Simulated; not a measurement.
Calculated with an electronic-structure code (gas phase, PBE0-D4/def2-TZVP geometries, no zero-point term in ΔE). CCSD(T)/CBS is the MP2 limit (def2-TZVPP, def2-QZVPP) plus CCSD(T) − MP2 in def2-TZVPP, frozen cores. DFT in def2-TZVPP. def2 core potentials past Kr. For Sn outer-core shells are correlated without core-valence functions, which leaves a few kJ/mol of doubt a bond. Each species was taken in one conformer, which may not be the lowest.

Consider the ligand exchange at a B–C bond: `ClB[CH2][SnH3]` + `O[SiH2][SiH3]` → `[SiH3][SiH2]OBCl` + `[CH3][SnH3]`.

```
        level  ΔE (kJ/mol)
          PBE       -102.9
MP2/CBS(def2)       -102.1
```

**Question.** What does CCSD(T)/CBS give? (An estimate is asked.)

**Answer.** The calculation gave: -105.6 kJ/mol. The listed levels differ from it by 2.7, 3.5 kJ/mol.

Largest T1 diagnostic among the species: 0.013.

In def2-TZVPP, CCSD(T) changes the Hartree–Fock value by +15.0 kJ/mol (the triples alone add +1.8 kJ/mol) and MP2 changes it by +18.5 kJ/mol.

CCSD(T)/CBS has its own doubt, a few kJ/mol and more with outer-core shells, so smaller differences from it don't rank the levels.

Wall-clock times of runs on species here (8 to 11 atoms): PBE0-D4/def2-TZVPP single point (4 runs), 0.95 to 3.8 s each on 2 to 4 threads; PBE0-D4/def2-TZVP vibrational analysis (2 runs), 30 to 80 s each on 2 threads. They ran on various AMD EPYC, Arm Neoverse and Intel Xeon processors (where recorded). Some hosts were shared with other jobs. The program was a development build.
